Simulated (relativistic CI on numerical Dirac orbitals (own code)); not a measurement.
## Electric-dipole transitions in Bh62+

These numbers are calculated, not measured: Dirac-Coulomb-Breit CI, separate exchange-only KLI orbitals for each configuration, a model potential for QED, unscaled Slater integrals (own radial code, finite nucleus).

CI space (outside the closed core [Ar] 3d10): 4s²4p⁶4d⁹, 4s²4p⁶4d⁸4f, 4s²4p⁵4d¹⁰, 4s²4p⁵4d⁹4f, 4s4p⁶4d¹⁰, 4s4p⁶4d⁹4f, 4s²4p⁶4d⁸5s, 4s²4p⁶4d⁷4f5s, 4s²4p⁶4d⁸5p, 4s²4p⁵4d⁹5s, 4s²4p⁶4d⁸5f, 4s²4p⁶4d⁷5s5p, 4p⁶4d¹⁰4f, 4s²4p⁵4d⁹5d, 4s²4p⁶4d⁸6p, 4p⁶4d¹⁰5p, 4p⁶4d⁹4f², 4p⁶4d⁸4f³, 4p⁵4d¹⁰4f², 4p⁵4d⁹4f³, 4p⁶4d⁸4f²5s, 4s²4p⁶4d⁷5s², 4s²4p⁶4d⁶4f5s², 4s²4p⁵4d⁷4f5s², 4s4p⁶4d⁷4f5s², 4p⁶4d¹⁰5s, 4p⁵4d¹⁰4f5s. Double excitations out of closed p, d and f shells are left out; levels of such configurations are missing from the list, as are those of other unlisted configurations, and high levels can miss mixing partners. These lack a partner that the ground configuration has and come out too high: 4s²4p⁶4d⁸5p, 4s²4p⁵4d⁹5s, 4s²4p⁶4d⁸5f, 4s²4p⁵4d⁹5d, 4s²4p⁶4d⁸6p.

```csv
λ vac (Å),Lower,Upper,A (s⁻¹),gf,Branching (%)
7.8363,4s²4p⁶4d⁹ ²D5/2 [1],4s²4p⁵4d⁹5s ²F°7/2 [294],1.43e+13,1.05e+00,94.5
9.0181,4s²4p⁶4d⁹ ²D5/2 [1],4s²4p⁶4d⁸5p ²F°7/2 [186],1.55e+13,1.51e+00,99.6
9.0481,4s²4p⁶4d⁹ ²D3/2 [2],4s²4p⁶4d⁸5p ²D°3/2 [200],2.42e+13,1.19e+00,99.7
12.374,4s²4p⁶4d⁹ ²D3/2 [2],4s²4p⁵4d¹⁰ ²P°1/2 [159],4.37e+13,2.00e+00,100.0
12.410,4s²4p⁶4d⁸4f ²K°13/2 [37],4s²4p⁵4d⁹4f ²I11/2 [193],2.48e+13,6.87e+00,60.9
23.023,4s²4p⁶4d⁹ ²D5/2 [1],4s²4p⁶4d⁸4f ²P°3/2 [69],1.45e+13,4.61e+00,99.9
23.304,4s²4p⁶4d⁹ ²D5/2 [1],4s²4p⁶4d⁸4f ²D°5/2 [66],3.11e+12,1.52e+00,99.1
23.347,4s²4p⁶4d⁹ ²D5/2 [1],4s²4p⁶4d⁸4f ²F°7/2 [64],9.94e+12,6.50e+00,100.0
23.365,4s²4p⁶4d⁹ ²D5/2 [1],4s²4p⁶4d⁸4f ²D°5/2 [63],7.73e+12,3.80e+00,99.8
23.435,4s²4p⁶4d⁹ ²D3/2 [2],4s²4p⁶4d⁸4f ²F°5/2 [83],1.12e+13,5.54e+00,100.0
23.705,4s²4p⁶4d⁹ ²D3/2 [2],4s²4p⁶4d⁸4f ²D°3/2 [82],8.51e+12,2.87e+00,100.0
26.466,4s²4p⁶4d⁸4f ⁴I°15/2 [15],4s²4p⁵4d⁹4f ⁴H13/2 [116],4.81e+12,7.07e+00,79.7
26.494,4s²4p⁶4d⁸4f ²I°13/2 [6],4s²4p⁵4d⁹4f ²H11/2 [100],4.98e+12,6.28e+00,82.7
26.542,4s²4p⁶4d⁸4f ⁴F°7/2 [5],4s²4p⁵4d⁹4f ⁴F5/2 [96],2.79e+12,1.77e+00,50.4
26.553,4s²4p⁶4d⁸4f ⁴H°13/2 [18],4s²4p⁵4d⁹4f ⁴G11/2 [118],3.63e+12,4.61e+00,64.3
26.632,4s²4p⁶4d⁸4f ⁴H°11/2 [9],4s²4p⁵4d⁹4f ⁴G9/2 [102],4.31e+12,4.59e+00,73.8
26.728,4s²4p⁶4d⁸4f ⁴G°9/2 [7],4s²4p⁵4d⁹4f ²G7/2 [98],3.80e+12,3.26e+00,69.8
28.276,4s²4p⁶4d⁸4f ²I°13/2 [6],4s²4p⁵4d⁹4f ²I13/2 [87],1.11e+12,1.86e+00,83.1
29.291,4s²4p⁶4d⁹ ²D5/2 [1],4s²4p⁶4d⁸4f ²F°7/2 [28],1.38e+12,1.42e+00,100.0
29.296,4s²4p⁶4d⁹ ²D5/2 [1],4s²4p⁶4d⁸4f ²F°5/2 [27],1.40e+12,1.08e+00,100.0
```

Terms are leading LS components. Brackets give the number of a level in order of energy, since labels repeat. The list gives strong lines, with weight on those to low levels, without lines whose two gauges differ by over a factor of 2.5, among the lowest 400 of 8065 levels, so that lines to higher ones, which can be the strongest, are missing. Levels whose partners in the same complex of configurations lie outside the list can be far off, and so can their lines. Rates are taken at the computed energies, electric ones in the length gauge.

At this charge energies of transitions that change n are usually good to better than 1 %, and those within a shell (Δn = 0) to a few per cent.

LS names give the leading component of a level, which can be under half, so a name can repeat, a term be missing and a line seem to break the LS rules.

The calculation behind this took 11 s of wall time on one thread of Arm Neoverse V1. The host was shared with other jobs, which can slow a run.
